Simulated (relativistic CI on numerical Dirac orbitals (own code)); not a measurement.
Rf102+: computed level list

Computed by Dirac-Coulomb-Breit CI, separate exchange-only KLI orbitals for each configuration, QED by a radiative potential, unscaled Slater integrals (own radial code, finite nucleus).

Configurations in the expansion: 1s², 1s2s, 1s2p, 1s3s, 1s3p, 1s3d, 1s4s, 1s4p, 1s4d, 1s4f, 1s5s, 1s5p, 1s5d, 1s5f, 1s5g, 1s6s, 1s6p, 1s6d, 2s². Levels of other configurations are missing.

| No. | Configuration | Term | J | E (Ry) | % | Landé g | jj configuration (%) |
| --- | --- | --- | --- | --- | --- | --- | --- |
| 1 | 1s² | ¹S | 0 | 0.0 | 100 |  | closed (100) |
| 2 | 1s2s | ³S | 1 | 9446.6 | 100 | 1.713 | 1s 2s (100) |
| 3 | 1s2p | ³P° | 1 | 9455.6 | 67 | 1.044 | 1s 2p1/2 (100) |
| 4 | 1s2p | ³P° | 0 | 9470.2 | 100 |  | 1s 2p1/2 (100) |
| 5 | 1s2s | ¹S | 0 | 9473.9 | 100 |  | 1s 2s (100) |
| 6 | 1s2p | ³P° | 2 | 10053.7 | 100 | 1.327 | 1s 2p3/2 (100) |
| 7 | 1s2p | ¹P° | 1 | 10059.1 | 67 | 1.184 | 1s 2p3/2 (100) |
| 8 | 1s3s | ³S | 1 | 11388.7 | 100 | 1.747 | 1s 3s (100) |
| 9 | 1s3p | ³P° | 1 | 11390.6 | 67 | 1.079 | 1s 3p1/2 (100) |
| 10 | 1s3p | ³P° | 0 | 11394.3 | 100 |  | 1s 3p1/2 (100) |
| 11 | 1s3s | ¹S | 0 | 11395.8 | 100 |  | 1s 3s (100) |
| 12 | 1s3p | ³P° | 2 | 11569.1 | 100 | 1.359 | 1s 3p3/2 (100) |
| 13 | 1s3d | ³D | 2 | 11569.5 | 60 | 0.958 | 1s 3d3/2 (100) |
| 14 | 1s3d | ³D | 1 | 11570.4 | 100 | 0.570 | 1s 3d3/2 (100) |
| 15 | 1s3p | ¹P° | 1 | 11570.8 | 67 | 1.238 | 1s 3p3/2 (100) |
| 16 | 1s3d | ³D | 3 | 11610.7 | 100 | 1.230 | 1s 3d5/2 (100) |
| 17 | 1s3d | ¹D | 2 | 11611.2 | 60 | 1.106 | 1s 3d5/2 (100) |
| 18 | 1s4s | ³S | 1 | 12039.0 | 100 | 1.758 | 1s 4s (100) |
| 19 | 1s4p | ³P° | 1 | 12039.8 | 67 | 1.090 | 1s 4p1/2 (100) |
| 20 | 1s4p | ³P° | 0 | 12041.2 | 100 |  | 1s 4p1/2 (100) |
| 21 | 1s4s | ¹S | 0 | 12041.9 | 100 |  | 1s 4s (100) |
| 22 | 1s4p | ³P° | 2 | 12113.7 | 100 | 1.371 | 1s 4p3/2 (100) |
| 23 | 1s4d | ³D | 2 | 12113.9 | 60 | 0.970 | 1s 4d3/2 (100) |
| 24 | 1s4d | ³D | 1 | 12114.3 | 100 | 0.589 | 1s 4d3/2 (100) |
| 25 | 1s4p | ¹P° | 1 | 12114.4 | 67 | 1.257 | 1s 4p3/2 (100) |
| 26 | 1s4f | ³F° | 3 | 12131.5 | 57 | 0.955 | 1s 4f5/2 (100) |
| 27 | 1s4d | ³D | 3 | 12131.5 | 100 | 1.242 | 1s 4d5/2 (100) |
| 28 | 1s4f | ³F° | 2 | 12131.6 | 100 | 0.721 | 1s 4f5/2 (100) |
| 29 | 1s4d | ¹D | 2 | 12131.7 | 60 | 1.122 | 1s 4d5/2 (100) |
| 30 | 1s4f | ³F° | 4 | 12139.7 | 100 | 1.177 | 1s 4f7/2 (100) |
| 31 | 1s4f | ¹F° | 3 | 12139.8 | 57 | 1.073 | 1s 4f7/2 (100) |
| 32 | 1s5s | ³S | 1 | 12328.6 | 100 | 1.763 | 1s 5s (100) |
| 33 | 1s5p | ³P° | 1 | 12328.9 | 67 | 1.096 | 1s 5p1/2 (100) |
| 34 | 1s5p | ³P° | 0 | 12329.6 | 100 |  | 1s 5p1/2 (100) |
| 35 | 1s5s | ¹S | 0 | 12330.0 | 100 |  | 1s 5s (100) |
| 36 | 1s5p | ³P° | 2 | 12366.1 | 100 | 1.376 | 1s 5p3/2 (100) |
| 37 | 1s5d | ³D | 2 | 12366.2 | 60 | 0.975 | 1s 5d3/2 (100) |
| 38 | 1s5d | ³D | 1 | 12366.4 | 100 | 0.598 | 1s 5d3/2 (100) |
| 39 | 1s5p | ¹P° | 1 | 12366.5 | 67 | 1.266 | 1s 5p3/2 (100) |
| 40 | 1s5f | ³F° | 3 | 12375.2 | 57 | 0.961 | 1s 5f5/2 (100) |
| 41 | 1s5d | ³D | 3 | 12375.2 | 100 | 1.247 | 1s 5d5/2 (100) |
| 42 | 1s5f | ³F° | 2 | 12375.3 | 100 | 0.729 | 1s 5f5/2 (100) |
| 43 | 1s5d | ¹D | 2 | 12375.4 | 60 | 1.130 | 1s 5d5/2 (100) |
| 44 | 1s5g | ³G | 4 | 12379.5 | 55 | 0.960 | 1s 5g7/2 (100) |
| 45 | 1s5f | ³F° | 4 | 12379.5 | 100 | 1.183 | 1s 5f7/2 (100) |
| 46 | 1s5g | ³G | 3 | 12379.5 | 100 | 0.794 | 1s 5g7/2 (100) |
| 47 | 1s5f | ¹F° | 3 | 12379.5 | 57 | 1.080 | 1s 5f7/2 (100) |
| 48 | 1s5g | ³G | 5 | 12381.9 | 100 | 1.144 | 1s 5g9/2 (100) |
| 49 | 1s5g | ¹G | 4 | 12382.0 | 55 | 1.056 | 1s 5g9/2 (100) |
| 50 | 1s6s | ³S | 1 | 12481.4 | 100 | 1.766 | 1s 6s (100) |
| 51 | 1s6p | ³P° | 1 | 12481.5 | 67 | 1.098 | 1s 6p1/2 (100) |
| 52 | 1s6p | ³P° | 0 | 12481.9 | 100 |  | 1s 6p1/2 (100) |
| 53 | 1s6s | ¹S | 0 | 12482.1 | 100 |  | 1s 6s (100) |
| 54 | 1s6p | ³P° | 2 | 12502.8 | 100 | 1.379 | 1s 6p3/2 (100) |
| 55 | 1s6d | ³D | 2 | 12502.8 | 60 | 0.978 | 1s 6d3/2 (100) |
| 56 | 1s6d | ³D | 1 | 12502.9 | 100 | 0.603 | 1s 6d3/2 (100) |
| 57 | 1s6p | ¹P° | 1 | 12503.0 | 67 | 1.271 | 1s 6p3/2 (100) |
| 58 | 1s6d | ³D | 3 | 12508.0 | 100 | 1.250 | 1s 6d5/2 (100) |
| 59 | 1s6d | ¹D | 2 | 12508.1 | 60 | 1.134 | 1s 6d5/2 (100) |

Energies count from the lowest computed level; ° marks odd parity. Filled j subshells are mostly left out of the jj labels.

The mean weight of the leading LS term, summed over parents, in these 59 levels is 85 %, and that of the leading jj configuration (from the same eigenvectors) 100 %, so jj coupling describes them better and the LS labels are nominal.

At this charge energies of transitions that change n are usually good to better than 1 %, and those within a shell (Δn = 0) to a few per cent.

LS names give the leading component of a level, which can be under half, so a name can repeat, a term be missing and a line seem to break the LS rules.

Run time: a run of the calculation behind this took 2.7 s of wall time on one thread (processor not recorded).
